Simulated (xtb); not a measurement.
xtb input:

```bash
xtb mol.xyz --gfnff --opt tight --chrg 0 --uhf 0
```
mol.xyz:
```
2

Zn    -0.00000000    -0.00000000    -0.72285354
S      0.00000000     0.00000000     1.35535039
```

Problem. Which total energy does the run end on?

Solution. -0.06166 Eh (GFN-FF).
